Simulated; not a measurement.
A set of 12 reactions (ligand exchange), with CCSD(T)/CBS values in kJ/mol:

| reaction | ΔE |
| --- | --- |
| `C[SiH2][SiH2][SiH2]F` + `O=C[SeH]` → `C[SiH2][Se]C=O` + `F[SiH2][SiH3]` | -58.3 |
| `O[SiH](F)NBS` + `CCO` → `CCOBS` + `N[SiH](O)F` | -21.4 |
| `Cl[SiH2]BBr` + `O[SiH2]F` → `F[SiH2]O[SiH2]Cl` + `BBr` | -134.3 |
| `NN([SiH3])[SiH3]` + `N=C(O)CO` → `OC/C(O)=N\[SiH3]` + `NN[SiH3]` | 7.2 |
| `B[Se][SiH2]Cl` + `BNCC` → `BN(B)CC` + `Cl[SiH2][SeH]` | -7.2 |
| `C=N/C(F)=C/[SiH3]` + `CN[SiH2]O` → `CN([SiH3])[SiH2]O` + `C=NC(=C)F` | -48.0 |
| `[SiH3][CH2][AlH][S][SiH3]` + `[OH][AlH][CH2]F` → `F[CH2][AlH][O][SiH3]` + `[CH3][AlH][S][SiH3]` | -95.9 |
| `BN(C)[SiH3]` + `N1[SiH2]P1` → `[SiH3]N1[SiH2]P1` + `BNC` | -37.9 |
| `[CH3][GeH2][B](O)O` + HCl → `[CH3][GeH2][Cl]` + `OBO` | -99.7 |
| `[BH2][AlH][CH2]OC` + `CCO` → `BOCC` + `CO[CH2][AlH2]` | -188.5 |
| `CC[NH][SbH2]` + `C=C=N` → `C=C=[N][SbH2]` + `CCN` | -20.5 |
| `C=N[C](=C)[GeH3]` + `F[SiH]1CN1` → `F[SiH]1C[N]1[GeH3]` + `C=CN=C` | -41.2 |

Isolated molecules relaxed with PBE0-D4/def2-TZVP; ΔE leaves out vibrations. CCSD(T)/CBS is the MP2 limit (def2-TZVPP, def2-QZVPP) plus CCSD(T) − MP2 in def2-TZVPP, frozen cores. This one scheme is used for every species. Double bonds are as drawn, so ΔE can hold a change between cis and trans. DFT in def2-TZVPP. B3LYP here is the variant with VWN-RPA as its local correlation; programs differ in this. def2 core potentials past Kr. For Br, Ge, Sb, Se outer-core shells are correlated without core-valence functions, which leaves a few kJ/mol of doubt a bond. Scalar relativity is left out up to krypton. Each species was taken in one conformer, which may not be the lowest.

Problem. Give the mean, mean absolute and largest difference (level minus CCSD(T)/CBS, kJ/mol) for: PBE-D4, r2SCAN-D4, ωB97M-V, B2PLYP, PBE, r2SCAN, B3LYP, MP2/def2-TZVPP, SCS-MP2/def2-TZVPP, CCSD(T)/def2-TZVPP, MP2/def2-QZVPP, HF/CBS(def2), MP2/CBS(def2), CCSD/CBS(def2). (Best estimate.)

Solution. The program gave:
```csv
level,mean,mean absolute,largest
PBE-D4,8.6,10.3,29.7
r2SCAN-D4,1.7,4.3,15.6
ωB97M-V,-1.5,2.2,-5.5
B2PLYP,-4.1,4.8,-9.5
PBE,7.9,9.8,26.4
r2SCAN,1.5,4.5,14.9
B3LYP,-3.5,5.4,-9.2
MP2/def2-TZVPP,-3.2,3.3,-9.9
SCS-MP2/def2-TZVPP,-5.4,5.6,-15.6
CCSD(T)/def2-TZVPP,-0.1,1.4,4.5
MP2/def2-QZVPP,-3.5,3.5,-9.6
HF/CBS(def2),-17.6,17.6,-40.2
MP2/CBS(def2),-3.2,3.2,-9.2
CCSD/CBS(def2),-2.0,2.0,-5.0
```

The largest T1 diagnostic in the set is 0.015, for `C=C=[N][SbH2]` (customary mark 0.02).

CCSD(T)/CBS is a level of theory with its own doubt, and the functionals carry their triple-zeta basis error, so these figures describe this set and don't rank the functionals.

Wall-clock times of runs on species here (2 to 14 atoms): PBE-D4/def2-TZVPP single point (47 runs), 0.25 to 7 s each on 2 to 4 threads, plus one NVIDIA H100 GPU for 3 of the runs; B97M-V/def2-TZVPP single point (33 runs), 0.7 to 18 s each on 2 to 4 threads; CCSD(T)/def2-QZVPP single point (5 runs), 0.95 to 54 s each on 2 to 4 threads, plus one NVIDIA H100 GPU for 2 of the runs; PBE0-D4/def2-TZVP vibrational analysis (33 runs), 1.5 s to 5.4 min each on 2 to 4 threads. They ran on various AMD EPYC, Arm Neoverse and Intel Xeon processors (where recorded). Some hosts and some GPUs were shared, and the program was a development build.
